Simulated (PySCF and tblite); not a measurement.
Values are calculated unless marked as measured or tabulated.
Molecule: C₇H₉N, numbered as in [CH:1]#[C:2][C:3]1=[CH:4][CH2:5][NH:6][CH2:7][CH2:8]1; H named by carrier, a and b as here (out-of-plane angle 42°, Å):

```
C1       3.480    0.337   -0.446
C2       2.308    0.145   -0.271
C3       0.919   -0.034   -0.073
C4       0.292   -1.154   -0.435
C5      -1.179   -1.347   -0.245
N6      -1.727   -0.404    0.738
C7      -1.327    0.940    0.308
C8       0.169    1.103    0.565
H1       4.507    0.489   -0.600
H4       0.827   -1.964   -0.908
H5a     -1.372   -2.362    0.116
H5b     -1.669   -1.249   -1.232
H6      -2.729   -0.429    0.549
H7a     -1.536    1.109   -0.761
H7b     -1.887    1.676    0.891
H8a      0.525    2.057    0.170
H8b      0.355    1.093    1.643
```

The mean out-of-plane torsion at N6 (0° is planar) is held and the rest relaxed at GFN2-xTB. Energies: B3LYP/pcSseg-1 + D3(BJ), IEF-PCM dimethylsulfoxide. Couplings: B3LYP/6-31G* with H pcJ-1 N pcJ-1, gas phase, for ¹H, ¹⁵N. (tblite 0.8, PySCF 2.14.)

One held structure gave ¹J(N6,H6) = -56.1, ³J(H6,H7a) = 13.7, ³J(H5b,H6) = 12.8, ³J(H6,H7b) = 1.1, ³J(N6,H8a) = -0.9, ³J(H5a,H6) = 3.8, ²J(N6,H7b) = -4.2, ²J(N6,H5a) = -3.2 Hz.

Question: At which out-of-plane angle was it held?
A. 26°
B. 42°
C. -42°
D. -26°
E. 0°

Answer: C. It lies 1.47 kcal/mol above the lowest point.

The calculation behind this (17 atoms in its input) took 5.3 min of wall time on one thread of Intel Xeon 6975P-C, with a peak memory of 1 GiB. The host was shared with other jobs.
